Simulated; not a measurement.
A short molecular-dynamics run on CH₃₀Si₂₁, an alloyed nanocrystal cut from the lattice of silicon (1 C, side).

```yaml
crystal:
  periodic: [false, false, false]
  atoms:
    - {symbol: C, position_ang: [-2.719291, -0.266201, -2.478947]}
    - {symbol: Si, position_ang: [-3.080644, -0.361731, 2.691719]}
    - {symbol: Si, position_ang: [-0.441715, -0.354711, -5.207777]}
    - {symbol: Si, position_ang: [-0.411129, -2.996099, -2.523605]}
    - {symbol: Si, position_ang: [-0.296996, -0.343638, 0.050796]}
    - {symbol: Si, position_ang: [2.427537, -0.362590, -2.616917]}
    - {symbol: Si, position_ang: [-0.350278, -3.091778, 2.703732]}
    - {symbol: Si, position_ang: [-0.372958, -0.365498, 5.418988]}
    - {symbol: Si, position_ang: [2.357751, -0.346642, 2.745237]}
    - {symbol: Si, position_ang: [-0.317809, 2.344418, -2.665654]}
    - {symbol: Si, position_ang: [2.370485, 2.398747, 0.059931]}
    - {symbol: Si, position_ang: [-0.403776, 2.381605, 2.732999]}
    - {symbol: Si, position_ang: [-1.818916, -1.474231, -3.651449]}
    - {symbol: Si, position_ang: [-1.693809, -1.712604, 1.355531]}
    - {symbol: Si, position_ang: [-1.673828, 0.901546, -1.391009]}
    - {symbol: Si, position_ang: [-1.750025, 0.997727, 4.078929]}
    - {symbol: Si, position_ang: [1.065968, 0.979403, -3.992279]}
    - {symbol: Si, position_ang: [1.092187, -1.725390, -1.241339]}
    - {symbol: Si, position_ang: [1.008507, 1.044358, 1.416290]}
    - {symbol: Si, position_ang: [3.759193, 1.036452, -1.268685]}
    - {symbol: Si, position_ang: [0.997903, -1.732182, 4.075864]}
    - {symbol: Si, position_ang: [0.975355, 3.738269, -1.280424]}
    - {symbol: H, position_ang: [-3.401426, 0.360058, -3.095789]}
    - {symbol: H, position_ang: [-3.365768, -0.867517, -1.801278]}
    - {symbol: H, position_ang: [-3.948624, 0.500818, 1.808347]}
    - {symbol: H, position_ang: [-3.985338, -1.223417, 3.538640]}
    - {symbol: H, position_ang: [-1.265148, 0.525117, -6.117915]}
    - {symbol: H, position_ang: [0.271762, -1.377937, -6.056717]}
    - {symbol: H, position_ang: [-1.196539, -3.918922, -1.624196]}
    - {symbol: H, position_ang: [0.306273, -3.836904, -3.551142]}
    - {symbol: H, position_ang: [3.305256, -1.226259, -3.494418]}
    - {symbol: H, position_ang: [-1.205791, -3.989866, 3.563488]}
    - {symbol: H, position_ang: [0.517757, -3.962225, 1.829100]}
    - {symbol: H, position_ang: [-1.233851, -1.226016, 6.311216]}
    - {symbol: H, position_ang: [0.493123, 0.502241, 6.299239]}
    - {symbol: H, position_ang: [3.235065, -1.178511, 1.842436]}
    - {symbol: H, position_ang: [3.251932, 0.493987, 3.623961]}
    - {symbol: H, position_ang: [-1.180850, 3.181861, -3.584718]}
    - {symbol: H, position_ang: [3.215858, 3.273935, 0.957750]}
    - {symbol: H, position_ang: [-1.268427, 3.221304, 1.825353]}
    - {symbol: H, position_ang: [0.419355, 3.310172, 3.591850]}
    - {symbol: H, position_ang: [-2.856150, -2.262410, -4.418394]}
    - {symbol: H, position_ang: [-2.547251, -2.555612, 0.433785]}
    - {symbol: H, position_ang: [-2.598695, 1.732241, -0.530778]}
    - {symbol: H, position_ang: [-2.638700, 1.838273, 4.967470]}
    - {symbol: H, position_ang: [1.946258, 1.817302, -4.890565]}
    - {symbol: H, position_ang: [1.966057, -2.576543, -0.350640]}
    - {symbol: H, position_ang: [4.650911, 0.209536, -0.375209]}
    - {symbol: H, position_ang: [4.638334, 1.900599, -2.140047]}
    - {symbol: H, position_ang: [1.856694, -2.601181, 4.966487]}
    - {symbol: H, position_ang: [0.090862, 4.585028, -0.398671]}
    - {symbol: H, position_ang: [1.803351, 4.661619, -2.140567]}
basis:
  gaussian: {orbitals: def2-SVP, fitting: {mean_field: def2-universal-jkfit}}
hamiltonian: {xc: {name: r2SCAN}}
md: {timestep: 0.5 fs, n_steps: 25, ensemble: nve, temperature: 500, initial_velocities: maxwell_boltzmann, seed: 16}
scf: {omitted_lower_state_checks: [starts]}
```

```sh
$ dft run in.yaml --threads 2 --pin off --events-out ev --progress --plain --max-ram 32768MiB --backend cuda --devices 0, --max-vram 18GiB
```

| step | time (fs) | potential energy (eV) | kinetic (eV) | T (K) | conserved (eV) |
| --- | --- | --- | --- | --- | --- |
| 0 | 0.0 | -166895.4896 | 3.2315 | 500 | -166892.2581 |
| 1 | 0.5 | -166895.4546 | 3.1969 | 495 | -166892.2577 |
| 2 | 1.0 | -166895.3566 | 3.0997 | 480 | -166892.2569 |
| 3 | 1.5 | -166895.2082 | 2.9526 | 457 | -166892.2557 |
| 4 | 2.0 | -166895.0287 | 2.7744 | 429 | -166892.2542 |
| 5 | 2.5 | -166894.8407 | 2.5879 | 400 | -166892.2528 |
| 6 | 3.0 | -166894.6671 | 2.4156 | 374 | -166892.2516 |
| 7 | 3.5 | -166894.5270 | 2.2761 | 352 | -166892.2509 |
| 8 | 4.0 | -166894.4315 | 2.1808 | 337 | -166892.2507 |
| 9 | 4.5 | -166894.3824 | 2.1312 | 330 | -166892.2512 |
| 10 | 5.0 | -166894.3722 | 2.1200 | 328 | -166892.2521 |
| 11 | 5.5 | -166894.3867 | 2.1334 | 330 | -166892.2532 |
| 12 | 6.0 | -166894.4085 | 2.1542 | 333 | -166892.2543 |
| 13 | 6.5 | -166894.4205 | 2.1653 | 335 | -166892.2552 |
| 14 | 7.0 | -166894.4083 | 2.1525 | 333 | -166892.2558 |
| 15 | 7.5 | -166894.3621 | 2.1060 | 326 | -166892.2561 |
| 16 | 8.0 | -166894.2770 | 2.0210 | 313 | -166892.2561 |
| 17 | 8.5 | -166894.1541 | 1.8984 | 294 | -166892.2557 |
| 18 | 9.0 | -166894.0001 | 1.7451 | 270 | -166892.2549 |
| 19 | 9.5 | -166893.8273 | 1.5734 | 243 | -166892.2539 |
| 20 | 10.0 | -166893.6535 | 1.4010 | 217 | -166892.2526 |
| 21 | 10.5 | -166893.4998 | 1.2486 | 193 | -166892.2512 |
| 22 | 11.0 | -166893.3875 | 1.1374 | 176 | -166892.2501 |
| 23 | 11.5 | -166893.3338 | 1.0842 | 168 | -166892.2496 |
| 24 | 12.0 | -166893.3471 | 1.0973 | 170 | -166892.2498 |
| 25 | 12.5 | -166893.4243 | 1.1736 | 182 | -166892.2507 |

Velocities are drawn at the set temperature; a run this short doesn't reach equilibrium.

Frames (Å, forces in eV/Å):

```xyz
52
time=0.0 fs
C    -2.719   -0.266   -2.479   -0.095    0.007    0.005
Si   -3.081   -0.362    2.692   -0.188    0.005    0.012
Si   -0.442   -0.355   -5.208   -0.012   -0.017   -0.179
Si   -0.411   -2.996   -2.524   -0.007   -0.188   -0.032
Si   -0.297   -0.344    0.051   -0.019   -0.017    0.002
Si    2.428   -0.363   -2.617    0.127   -0.081   -0.095
Si   -0.350   -3.092    2.704    0.005   -0.190    0.015
Si   -0.373   -0.365    5.419   -0.004    0.000    0.182
Si    2.358   -0.347    2.745    0.194   -0.001    0.030
Si   -0.318    2.344   -2.666   -0.081    0.114   -0.101
Si    2.370    2.399    0.060    0.100    0.114    0.091
Si   -0.404    2.382    2.733   -0.013    0.189    0.026
Si   -1.819   -1.474   -3.651   -0.154   -0.050   -0.063
Si   -1.694   -1.713    1.356   -0.112   -0.106   -0.066
Si   -1.674    0.902   -1.391   -0.173    0.055    0.029
Si   -1.750    0.998    4.079   -0.096    0.085    0.096
Si    1.066    0.979   -3.992    0.072    0.082   -0.122
Si    1.092   -1.725   -1.241    0.085   -0.119    0.063
Si    1.009    1.044    1.416    0.029    0.027    0.024
Si    3.759    1.036   -1.269    0.190    0.007   -0.006
Si    0.998   -1.732    4.076    0.084   -0.094    0.100
Si    0.975    3.738   -1.280   -0.002    0.186   -0.014
H    -3.401    0.360   -3.096    0.117   -0.128    0.121
H    -3.366   -0.868   -1.801    0.107    0.124   -0.142
H    -3.949    0.501    1.808    0.095   -0.104    0.112
H    -3.985   -1.223    3.539    0.103    0.098   -0.098
H    -1.265    0.525   -6.118    0.093   -0.100    0.101
H     0.272   -1.378   -6.057   -0.086    0.119    0.097
H    -1.197   -3.919   -1.624    0.092    0.099   -0.109
H     0.306   -3.837   -3.551   -0.087    0.096    0.118
H     3.305   -1.226   -3.494   -0.093    0.099    0.100
H    -1.206   -3.990    3.563    0.100    0.101   -0.098
H     0.518   -3.962    1.829   -0.104    0.094    0.109
H    -1.234   -1.226    6.311    0.102    0.099   -0.103
H     0.493    0.502    6.299   -0.102   -0.100   -0.099
H     3.235   -1.179    1.842   -0.101    0.096    0.122
H     3.252    0.494    3.624   -0.103   -0.100   -0.100
H    -1.181    3.182   -3.585    0.094   -0.090    0.102
H     3.216    3.274    0.958   -0.089   -0.098   -0.108
H    -1.268    3.221    1.825    0.097   -0.094    0.118
H     0.419    3.310    3.592   -0.098   -0.105   -0.096
H    -2.856   -2.262   -4.418    0.117    0.091    0.093
H    -2.547   -2.556    0.434    0.092    0.091    0.115
H    -2.599    1.732   -0.531    0.101   -0.093   -0.113
H    -2.639    1.838    4.967    0.101   -0.095   -0.100
H     1.946    1.817   -4.891   -0.100   -0.096    0.099
H     1.966   -2.577   -0.351   -0.096    0.089   -0.114
H     4.651    0.210   -0.375   -0.097    0.101   -0.113
H     4.638    1.901   -2.140   -0.099   -0.100    0.100
H     1.857   -2.601    4.966   -0.098    0.096   -0.102
H     0.091    4.585   -0.399    0.107   -0.091   -0.110
H     1.803    4.662   -2.141   -0.096   -0.106    0.101
52
time=4.0 fs
C    -2.726   -0.246   -2.491   -0.222   -0.999   -0.283
Si   -3.090   -0.378    2.677    0.671    0.844    0.113
Si   -0.448   -0.352   -5.236    0.060    0.137    1.163
Si   -0.421   -2.998   -2.512   -0.323   -0.085    0.471
Si   -0.292   -0.368    0.032   -0.218    0.092    0.235
Si    2.432   -0.346   -2.607    0.362   -0.327   -0.451
Si   -0.359   -3.093    2.705   -1.653    0.007    1.857
Si   -0.357   -0.362    5.401    1.251    1.376   -1.216
Si    2.369   -0.320    2.753   -0.359   -0.918   -1.002
Si   -0.315    2.333   -2.637   -0.304    0.757   -0.932
Si    2.365    2.398    0.049    0.102    0.120    0.904
Si   -0.409    2.375    2.742   -0.280    0.914   -0.902
Si   -1.838   -1.461   -3.634    0.063   -0.294   -0.732
Si   -1.699   -1.698    1.364    0.019   -0.409   -0.475
Si   -1.680    0.884   -1.400   -1.270    0.944    0.860
Si   -1.750    1.015    4.087   -0.016   -0.788   -0.516
Si    1.080    0.968   -3.985   -0.679   -0.118    0.024
Si    1.110   -1.723   -1.248    0.490   -0.493    0.208
Si    0.999    1.005    1.408   -0.031    0.655    0.062
Si    3.750    1.025   -1.247    0.266   -0.512    0.811
Si    1.008   -1.737    4.067   -0.079   -0.018   -0.158
Si    0.989    3.760   -1.276   -0.139    0.121    0.052
H    -3.399    0.233   -3.220   -0.053    0.600    0.196
H    -3.393   -0.956   -1.939    0.274    0.544    0.239
H    -3.963    0.517    1.883   -0.139    0.114   -0.315
H    -3.967   -1.210    3.479   -0.496   -0.576    0.553
H    -1.147    0.468   -6.219   -0.623    0.655   -0.247
H     0.248   -1.254   -6.125    0.615   -0.919   -0.379
H    -1.128   -3.945   -1.551    0.052    0.310   -0.253
H     0.197   -3.853   -3.541    0.306   -0.216   -0.314
H     3.334   -1.163   -3.536   -0.270    0.163    0.355
H    -1.270   -4.040    3.683    0.995    0.972   -1.115
H     0.587   -3.875    1.975    0.677   -0.914   -0.849
H    -1.060   -1.084    6.374   -1.162   -1.165    1.301
H     0.492    0.610    6.166    0.136   -0.023    0.017
H     3.294   -1.009    1.756   -0.277   -0.054    0.410
H     3.212    0.472    3.607    0.632    0.732    0.722
H    -1.193    3.229   -3.600    0.570   -0.649    0.672
H     3.177    3.205    1.086   -0.250   -0.244   -0.566
H    -1.190    3.309    1.754    0.236   -0.786    0.605
H     0.326    3.409    3.551    0.169   -0.280    0.083
H    -2.947   -2.164   -4.421    0.406    0.054    0.305
H    -2.534   -2.506    0.391    0.058    0.031    0.200
H    -2.706    1.768   -0.534    1.026   -0.754   -0.650
H    -2.621    1.783    4.984   -0.350    0.351    0.351
H     1.903    1.749   -4.929    0.302    0.312   -0.172
H     2.067   -2.519   -0.329   -0.534    0.255   -0.435
H     4.658    0.185   -0.316   -0.448    0.408   -0.493
H     4.596    1.916   -2.050    0.396    0.252   -0.386
H     1.854   -2.671    4.876    0.029    0.034    0.133
H     0.068    4.571   -0.394    0.207   -0.064   -0.143
H     1.835    4.692   -2.112   -0.196   -0.149    0.081
52
time=8.0 fs
C    -2.735   -0.236   -2.509   -0.117   -0.375   -1.123
Si   -3.097   -0.390    2.664   -0.112    0.787    0.904
Si   -0.454   -0.349   -5.260    0.384   -0.137   -0.125
Si   -0.432   -3.001   -2.499    0.162   -0.052   -0.194
Si   -0.288   -0.392    0.014   -0.390    0.203    0.372
Si    2.439   -0.331   -2.598    0.054   -0.085   -0.256
Si   -0.375   -3.094    2.715    0.403   -0.074    0.238
Si   -0.336   -0.352    5.379    0.056    0.253    0.950
Si    2.379   -0.297    2.757    0.213   -0.030    0.060
Si   -0.313    2.325   -2.613    0.508    0.233   -0.501
Si    2.360    2.399    0.043   -0.399   -0.348    0.837
Si   -0.414    2.373    2.747    0.293    0.459   -0.661
Si   -1.856   -1.449   -3.620    0.769   -0.253   -0.936
Si   -1.705   -1.686    1.369    0.389   -0.496   -0.604
Si   -1.692    0.870   -1.405   -0.568    0.405    0.315
Si   -1.751    1.028    4.094   -0.670   -0.846   -0.241
Si    1.091    0.957   -3.977   -0.775    0.233   -0.388
Si    1.129   -1.723   -1.254    0.019   -0.172   -0.399
Si    0.989    0.969    1.401   -0.102    1.152    0.101
Si    3.743    1.011   -1.221    0.150    0.553   -0.055
Si    1.018   -1.742    4.057   -0.050   -0.055   -0.280
Si    1.002    3.781   -1.271   -0.210   -0.552    0.075
H    -3.396    0.188   -3.306    0.251    0.644    0.676
H    -3.390   -0.974   -2.036   -0.274    0.129    0.877
H    -3.993    0.543    1.917    0.008   -0.094   -0.276
H    -4.005   -1.264    3.486    0.139    0.011   -0.001
H    -1.107    0.491   -6.339   -0.264    0.152    0.556
H     0.296   -1.243   -6.229   -0.016   -0.221    0.533
H    -1.056   -3.930   -1.511   -0.281    0.030    0.050
H     0.126   -3.892   -3.568    0.181    0.080    0.018
H     3.330   -1.082   -3.532    0.103   -0.249    0.025
H    -1.200   -3.962    3.653    0.228    0.128   -0.338
H     0.724   -3.895    2.020   -0.669    0.045   -0.061
H    -1.019   -1.074    6.573    0.217    0.277   -0.824
H     0.509    0.710    6.034    0.143   -0.164    0.057
H     3.316   -0.852    1.726    0.013   -0.432    0.235
H     3.243    0.538    3.673   -0.230   -0.006   -0.114
H    -1.131    3.191   -3.529   -0.081   -0.039   -0.009
H     3.107    3.106    1.139    0.160    0.177   -0.223
H    -1.086    3.290    1.762   -0.454   -0.344   -0.025
H     0.257    3.467    3.524    0.373   -0.345    0.255
H    -2.985   -2.063   -4.385    0.059   -0.384   -0.004
H    -2.514   -2.454    0.375   -0.176   -0.214    0.027
H    -2.676    1.704   -0.620    0.281   -0.039    0.151
H    -2.645    1.771    5.042    0.017    0.059   -0.035
H     1.898    1.721   -4.984    0.113    0.149    0.160
H     2.097   -2.431   -0.363   -0.087   -0.268    0.068
H     4.610    0.212   -0.319    0.136   -0.146    0.093
H     4.602    1.958   -2.007    0.090   -0.161   -0.120
H     1.854   -2.733    4.803    0.031    0.088    0.226
H     0.071    4.551   -0.407   -0.038    0.215    0.136
H     1.842    4.705   -2.076    0.021    0.122   -0.203
52
time=12.5 fs
C    -2.747   -0.232   -2.541   -0.083   -0.425    0.454
Si   -3.105   -0.399    2.655   -0.713    0.842    1.275
Si   -0.459   -0.346   -5.287    0.568   -0.244   -0.495
Si   -0.444   -3.005   -2.486    0.434   -0.096   -0.608
Si   -0.286   -0.418   -0.004   -0.506    0.325    0.417
Si    2.446   -0.314   -2.591   -0.033   -0.093   -0.217
Si   -0.389   -3.094    2.726    2.342    1.214   -1.779
Si   -0.311   -0.339    5.360   -0.029    0.238    1.528
Si    2.392   -0.271    2.762    0.381    0.382    0.744
Si   -0.308    2.317   -2.589    1.242   -0.394    0.089
Si    2.351    2.396    0.041   -0.751   -0.649    0.628
Si   -0.419    2.373    2.749    0.792   -0.203   -0.113
Si   -1.872   -1.438   -3.610    1.111   -0.518   -1.239
Si   -1.708   -1.675    1.372    0.468   -0.743   -0.781
Si   -1.709    0.857   -1.409    0.853   -0.628   -0.606
Si   -1.757    1.037    4.099   -1.112   -0.817    0.035
Si    1.098    0.945   -3.971   -0.759    0.593   -0.785
Si    1.151   -1.725   -1.264   -0.406   -0.019   -0.790
Si    0.978    0.937    1.393   -0.164    1.468    0.126
Si    3.736    1.000   -1.193    0.271    1.263   -0.649
Si    1.028   -1.747    4.044    0.106   -0.145   -0.256
Si    1.015    3.802   -1.266   -0.298   -0.616    0.084
H    -3.366    0.257   -3.300   -0.278    0.657    0.162
H    -3.418   -0.951   -2.008    0.100    0.621    0.231
H    -4.022    0.553    1.907    0.223   -0.373   -0.083
H    -4.024   -1.323    3.493    0.520    0.449   -0.380
H    -1.111    0.544   -6.377    0.008   -0.250    0.881
H     0.349   -1.273   -6.255   -0.466    0.239    0.873
H    -1.024   -3.906   -1.458   -0.379   -0.070    0.099
H     0.079   -3.920   -3.591    0.025    0.334    0.368
H     3.343   -1.034   -3.522    0.254   -0.410   -0.112
H    -1.117   -3.887    3.601   -1.305   -1.480    1.427
H     0.768   -3.918    2.049   -1.126    0.375    0.112
H    -0.951   -1.029    6.669    0.473    0.567   -1.397
H     0.552    0.791    5.896    0.059   -0.349    0.110
H     3.346   -0.752    1.733    0.250   -0.606    0.083
H     3.241    0.612    3.730   -0.643   -0.432   -0.592
H    -1.088    3.155   -3.463   -0.748    0.656   -0.760
H     3.061    3.029    1.164    0.485    0.500    0.186
H    -1.055    3.218    1.755   -0.919    0.294   -0.630
H     0.245    3.468    3.536    0.349   -0.364    0.178
H    -3.017   -2.020   -4.346   -0.084   -0.617   -0.226
H    -2.521   -2.432    0.365   -0.169   -0.220    0.088
H    -2.620    1.648   -0.670   -0.975    0.993    1.173
H    -2.666    1.767    5.098    0.350   -0.188   -0.413
H     1.910    1.714   -5.014   -0.117   -0.057    0.496
H     2.120   -2.382   -0.386    0.255   -0.584    0.416
H     4.582    0.214   -0.303    0.418   -0.433    0.403
H     4.623    1.974   -1.979   -0.204   -0.510    0.136
H     1.858   -2.784    4.761   -0.071    0.265    0.184
H     0.072    4.563   -0.400    0.012    0.186    0.108
H     1.850    4.737   -2.067   -0.011    0.069   -0.182
```

Hardware: 2 threads of AMD EPYC 7R13 on a shared host and a share (18 GiB) of an NVIDIA H100 80GB HBM3. Wall time 3.3 min, peak host memory 1.2 GiB.
